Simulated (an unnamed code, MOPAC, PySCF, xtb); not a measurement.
Complex: H2O (SMILES O) (first 3 atoms) with C3H6O (SMILES CC(C)=O); geometry from B3LYP-D3(BJ)/def2-TZVP, rigid monomers moved along the line of their centres of mass till H2···O7 is 3.38 Å.
(charge 0, multiplicity 1):
```xyz
13

O     -0.71713     0.58541     0.45083
H     -0.62532    -0.06652     1.16800
H     -0.58809     0.09518    -0.36622
C      0.70321     0.97430     4.98007
C      0.54234    -0.51500     5.14842
C      0.89986    -1.09200     6.49525
O      0.13854    -1.22805     4.25117
H      1.64818     1.31137     5.41070
H      0.63556     1.25762     3.93226
H     -0.09479     1.47516     5.53657
H      0.59616    -2.13439     6.55340
H      1.98136    -1.02035     6.64096
H      0.43387    -0.51570     7.29744
```

Interaction energies are E(AB) − E(A) − E(B) at the monomers' geometry in the complex; basis-set methods are counterpoise corrected. Rows marked so take none.

Rows in 3-21G, 6-31G* carry no dispersion term and start afresh at each structure (6-31G* with six Cartesian d functions). The state that PM3, PM6, PM7 reach isn't checked; PM7 holds dispersion and hydrogen-bond terms.

Codes used: unnamed code (Gaussian basis) for Hartree–Fock, density functionals and correlated methods; MOPAC for PM3, PM6, PM7 (differences of heats of formation); PySCF for 3-21G rows, 6-31G* rows, the dispersion terms; xtb for the GFN methods. Each number belongs to the level named beside it.

```json
[
 {"level": "PM3", "interaction energy (kcal/mol)": "-1.01"},
 {"level": "PM6", "interaction energy (kcal/mol)": "-1.61"},
 {"level": "PM7", "interaction energy (kcal/mol)": "-2.49"},
 {"level": "GFN1-xTB", "interaction energy (kcal/mol)": "-1.50"},
 {"level": "HF/3-21G (no counterpoise)", "interaction energy (kcal/mol)": "-2.11"},
 {"level": "PBE-D4/def2-TZVPPD", "interaction energy (kcal/mol)": "[?]"},
 {"level": "BP86/6-31G* (no counterpoise)", "interaction energy (kcal/mol)": "[?]"},
 {"level": "B3LYP/6-31G*", "interaction energy (kcal/mol)": "-1.62"},
 {"level": "B3LYP/def2-TZVPPD", "interaction energy (kcal/mol)": "-1.65"}
]
```

Fill in the missing entries.


- PBE-D4/def2-TZVPPD, interaction energy (kcal/mol): -2.04
- BP86/6-31G* (no counterpoise), interaction energy (kcal/mol): -1.83

The unnamed code is a first-principles code.
